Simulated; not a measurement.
`[SiH3][O][Ge]([Cl])([Cl])[Cl]`. The species carries charge 0 and has multiplicity 1.

```xyz
9

Si   -0.425    0.039    1.579
O     0.579   -0.269    0.301
Ge    0.508   -0.088   -1.420
Cl   -1.120   -1.203   -2.198
Cl    2.326   -0.807   -2.215
Cl    0.252    1.957   -1.921
H     0.299   -0.394    2.797
H    -1.689   -0.725    1.429
H    -0.730    1.490    1.648
```

Problem. List the harmonic frequencies (cm⁻¹, unscaled) at PBE0-D4/def2-TZVP. (Estimate.)

Solution. The program gave: 21i, 37, 72, 134, 135, 165, 219, 224, 406, 459, 468, 552, 721, 728, 949, 956, 965, 1026, 2235, 2238, 2258.

Wall-clock time of a run on this molecule: PBE0-D4/def2-TZVP vibrational analysis, 4.9 min. It ran on 4 threads of Intel Xeon Platinum 8259CL. Shared host; development build.
